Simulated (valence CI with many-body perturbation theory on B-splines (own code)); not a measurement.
# Ra22+: calculated level list

Method: valence CI with perturbative core correlation (CI+MBPT): six valence electrons over a frozen Dirac-Fock core [Kr] 4d10 4f14, a basis of 9 s, 9 p, 8 d, 6 f, 3 g, 1 h functions for each j, with the one-electron correlation potential Σ1 (screened to all orders), the two-electron term Σ2, the three-electron term Σ3, Breit, model QED; selected single and double excitations, second order for the rest, scaled by the run's own slope (own B-spline code, finite nucleus).

No measured spectrum was set against this ion. As an estimate, levels hold to about 250 cm⁻¹ or 0.2 % of their energy and the worst to 1 %, as in measured heavy ions of charge 2 to 7; those with d or f electrons hold less well. Among the levels kept, up to 270 cm⁻¹ of a level comes from second order outside the variational space, and about a tenth of that is noise between levels of different J, which matters for small intervals. The list stops below the first excitations out of the core.

Levels 1 to 11 of 11, with energies above the lowest level, (5s^2 5p1/2^2 5p3/2^2) J=2. "Leading %" is the weight of the configuration and term that name the level; weights of strongly mixed levels are sums over their largest components and can fall short. In the jj column 3d3/2^4 stands for four electrons in 3d with j = 3/2. Lifetimes count E1, E2, E3, M1 and M2 decay at the calculated energies, and are blank where another channel may lead or the interval is too uncertain; long ones can be off by a factor of two.

```tsv
No.	Configuration	Term	J	E (eV)	Leading %	g	Lifetime	Leading jj
1	5s2.5p4	3P	2	0.000	69	1.348		5s^2 5p1/2^2 5p3/2^2 (99 %)
2	5s2.5p4	1S	0	4.861	62		327 ms	5s^2 5p1/2^2 5p3/2^2 (99 %)
3	5s2.5p4	3P	1	47.331	99	1.500	860 ns	5s^2 5p1/2 5p3/2^3 (99 %)
4	5s2.5p4	1D	2	49.802	69	1.149	1.55 μs	5s^2 5p1/2 5p3/2^3 (99 %)
5	5s2.5p3.5d	3D°	2	89.066	30	1.058	182 ps	5s^2 5p1/2^2 5p3/2 5d3/2 (97 %)
6	5s2.5p3.5d	3P°	1	90.353	28	1.155	99.4 ps	5s^2 5p1/2^2 5p3/2 5d3/2 (94 %)
7	5s2.5p3.5d	3P°	0	90.572	58		36.9 ns	5s^2 5p1/2^2 5p3/2 5d3/2 (98 %)
8	5s2.5p3.5d	3F°	3	91.039	28	1.134	102 ns	5s^2 5p1/2^2 5p3/2 5d3/2 (92 %)
9	5s.5p5	3P°	2	97.822	24	1.316	59.3 ps	5s^2 5p1/2^2 5p3/2 5d5/2 (73 %)
10	5s2.5p3.5d	3F°	4	98.468	48	1.271	241 μs	5s^2 5p1/2^2 5p3/2 5d5/2 (98 %)
11	5s2.5p4	3P	0	99.171	61		371 ns	5s^2 5p3/2^4 (98 %)
```

The ionisation energy to 5s2.5p3 2P°_3/2 of the next ion comes out as 611.48 eV (NIST: 630 ± 30 eV (theoretical)). All 11 levels together are meant to be complete up to 105.487 eV.

Timing: the calculation behind this took 7.7 min on one thread of Intel Xeon at 2.3 GHz. The host was shared with other jobs.
